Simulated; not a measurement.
`[CH3][SnH2][C]#N` + `CCO` → `CC[O][SnH2][CH3]` + `C#N`  (ligand exchange at the Sn–C bond)

Program: an electronic-structure code. Geometries: PBE0-D4/def2-TZVP. ΔE: electronic, gas phase. CCSD(T)/CBS is the MP2 limit (def2-TZVPP, def2-QZVPP) plus CCSD(T) − MP2 in def2-TZVPP, frozen cores. This one scheme is used for every species. DFT in def2-TZVPP. B3LYP here is the variant with VWN-RPA as its local correlation; programs differ in this. Elements past krypton have def2 core potentials. For Sn outer-core shells are correlated without core-valence functions, which leaves a few kJ/mol of doubt a bond. One conformer a species, not always the lowest.

`[CH3][SnH2][C]#N`:

Cartesian coordinates in Å:
```
C 1.381 0.259 0.311
Sn -0.643 -0.384 0.437
C -1.552 0.181 -1.393
N -2.020 0.500 -2.397
H 1.908 0.006 1.231
H 1.867 -0.234 -0.530
H 1.410 1.337 0.163
H -1.534 0.408 1.650
H -0.816 -2.073 0.528
```

`CCO`:

Cartesian coordinates in Å:
```
C 0.894 0.183 -0.028
C -0.568 -0.013 -0.363
O -1.232 -0.863 0.551
H 1.385 0.803 -0.782
H 1.410 -0.778 0.020
H 1.013 0.683 0.939
H -0.672 -0.496 -1.337
H -1.076 0.960 -0.430
H -1.155 -0.478 1.429
```

`CC[O][SnH2][CH3]`:

```xyz
15

C    -0.280    2.409    1.197
C     0.216    0.981    1.223
O    -0.117    0.353    0.010
Sn    0.389   -1.529   -0.287
C    -0.351   -1.924   -2.238
H    -0.034    2.922    2.130
H     0.178    2.954    0.369
H    -1.363    2.431    1.062
H     1.307    0.975    1.386
H    -0.233    0.453    2.080
H     2.095   -1.617   -0.151
H    -0.362   -2.450    0.949
H    -0.145   -2.955   -2.527
H    -1.427   -1.754   -2.255
H     0.128   -1.250   -2.948
```

`C#N`:

Cartesian coordinates in Å:
```
C -0.003 -0.011 -0.023
N 0.160 0.491 0.994
H -0.157 -0.480 -0.971
```

(1) Is it downhill or uphill in electronic energy at CCSD(T)/CBS, and by how much? (An estimate is asked.)

(2) What do these levels give: PBE-D4, r2SCAN-D4, PBE0-D4, B3LYP-D4, ωB97X-V, ωB97M-V, B2PLYP, PBE, PBE0, CCSD/def2-TZVPP, MP2/def2-QZVPP, SCS-MP2/def2-QZVPP? (An estimate is asked.)

Largest T1 diagnostic among the species: 0.014.

Results:

(1) Computed: Uphill: ΔE = +2.5 kcal/mol.

(2) The program gave: PBE-D4 3.0, r2SCAN-D4 2.6, PBE0-D4 4.3, B3LYP-D4 2.3, ωB97X-V 3.4, ωB97M-V 3.9, B2PLYP 3.2, PBE 3.8, PBE0 5.0, CCSD/def2-TZVPP 4.4, MP2/def2-QZVPP 2.7, SCS-MP2/def2-QZVPP 2.7 kcal/mol.

In def2-TZVPP, CCSD(T) changes the Hartree–Fock value by −1.2 kcal/mol (the triples alone add −0.3 kcal/mol) and MP2 changes it by −1.5 kcal/mol. From PBE to PBE0 (25 % exact exchange), in def2-TZVPP and without D4, ΔE moves by +1.2 kcal/mol.

Wall times of runs on species here (3 to 15 atoms): PBE-D4/def2-TZVPP single point (4 runs), 0.35 to 16 s each on 2 threads, plus one NVIDIA H100 GPU for one of the runs; CCSD(T)/def2-QZVPP single point, 3.6 s on 2 threads; r2SCAN-D4/def2-TZVPP single point (4 runs), 0.6 to 20 s each on 2 threads, plus one NVIDIA H100 GPU for one of the runs; wB97M-V/def2-TZVPP single point (4 runs), 0.95 to 21 s each on 2 threads, plus one NVIDIA H100 GPU for one of the runs; PBE0-D4/def2-TZVP relaxation (4 runs), 1.3 to 60 s each on 2 threads, plus one NVIDIA H100 GPU for one of the runs; PBE0-D4/def2-TZVP vibrational analysis (3 runs), 3.6 s to 2.3 min each on 2 threads. The processor was AMD EPYC 7R13 (where recorded). Some hosts and some GPUs were shared, so the times are rough. The program was a development build.
